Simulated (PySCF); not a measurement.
## Exercise with solution: chemical shift, span and skew from a shielding tensor

Al2(mu-OH)2(F)4 (Al2F4H2O2), SMILES [F][Al]([OH])[F].[OH][Al]([F])[F] (of the two monomers; the molecule is their bridged dimer), neutral, multiplicity 1. Atoms are numbered in the order given.

```xyz
10

Al     0.0000     0.0000     1.3998
Al     0.0000     0.0000    -1.3998
O     -1.1906     0.0000     0.0000
H     -2.1532     0.0000     0.0000
F      0.0000     1.4193     2.2597
F      0.0000    -1.4193     2.2597
O      1.1906     0.0000     0.0000
H      2.1532     0.0000     0.0000
F      0.0000     1.4193    -2.2597
F      0.0000    -1.4193    -2.2597
```
Charge 0, spin multiplicity 1.

The structure is a stationary point at B3LYP-D3(BJ)/def2-SVP. The geometry has at least one imaginary mode, so it is a saddle point at that level. The isomer is the one that the SMILES or the coordinates give; other isomers of the formula were not compared. One conformer was computed; it need not be the lowest.

GIAO shieldings from PySCF with PBE0/pcSseg-1, non-relativistic, no solvent. The symmetric part of the tensor of F5 has the principal values 340.5, 347.4, 451.7 ppm. The same nucleus in CFCl3 has σ = 167.2 ppm at this level (PySCF, at its B3LYP-D3(BJ)/def2-TZVP geometry).

**Question.** Work out the isotropic shielding, the ¹⁹F shift against CFCl3, the span and the skew.

**Answer.** 
σ(iso) = (σ11 + σ22 + σ33)/3 = 379.9 ppm. δ = σ(ref) − σ(iso) = 167.2 − (379.9) = -212.7 ppm.
Span Ω = σ33 − σ11 = 111.2 ppm. Skew κ = 3(σ(iso) − σ22)/Ω = 0.88. Tumbling in solution averages the tensor to δ; in a static solid the shielding alone would spread this spin-1/2 line over Ω.
